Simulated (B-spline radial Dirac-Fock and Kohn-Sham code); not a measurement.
## Th⁵⁺: L3-M45M45 lines in intermediate coupling

System: Th⁵⁺, configuration [Xe] 4f14 5d10 6s2 6p5.

Input of the calculation (task.json; shells as n, l, electrons):

```json
{"items": [{
  "Z": 90,
  "q": 5,
  "cfg": [[1, 0, 2], [2, 0, 2], [2, 1, 6], [3, 0, 2], [3, 1, 6], [3, 2, 10], [4, 0, 2], [4, 1, 6], [4, 2, 10], [4, 3, 14], [5, 0, 2], [5, 1, 6], [5, 2, 10], [6, 0, 2], [6, 1, 5]],
  "A": 232,
  "rrms": 5.7848,
  "do": ["binding", "quiet", "double"]
}]}
```

Launch: `python xray_run.py task.json out`

These are calculated numbers from a radial atomic solver; the model is Dirac-Fock energy differences between relaxed states, corrected for Breit and QED terms. The two-hole levels come from diagonalising the Coulomb interaction among the jj configurations; intensities are independent-particle Coulomb rates. Kinetic energies are from the vacuum level. No correlation. Open outer shells are spectators and are not coupled to the holes.

| kinetic energy (eV) | J | leading jj holes (weight) | leading LS term (weight) |
| --- | --- | --- | --- |
| 9125.4 | 0 | M4M4 (1.00) | ³P0 (0.54) |
| 9155.0 | 2 | M4M4 (1.00) | ³F2 (0.63) |
| 9302.6 | 4 | M4M5 (1.00) | ¹G4 (0.84) |
| 9303.8 | 1 | M4M5 (1.00) | ³P1 (1.00) |
| 9309.4 | 2 | M4M5 (1.00) | ³P2 (0.51) |
| 9321.4 | 3 | M4M5 (1.00) | ³F3 (1.00) |
| 9442.0 | 0 | M5M5 (1.00) | ¹S0 (0.54) |
| 9467.1 | 2 | M5M5 (1.00) | ¹D2 (0.49) |
| 9477.7 | 4 | M5M5 (1.00) | ³F4 (0.84) |

The intensity is shared as follows: 9302.6 eV 47.4 %, 9477.7 eV 25.5 %, 9321.4 eV 7.9 %, 9467.1 eV 7.9 %, 9309.4 eV 6.1 %, 9155.0 eV 2.7 %, 9442.0 eV 1.5 %, 9125.4 eV 0.5 %, 9303.8 eV 0.5 %.

The strongest line, by its leading LS label ¹G4, lies at 9302.6 eV. The mean weight of the leading component is 1.00 in jj and 0.71 in LS coupling, so jj labels describe these levels better.

Run: 57 s of CPU time on 1 thread of Neoverse-V1 (shared host), peak memory 0.63 GiB.
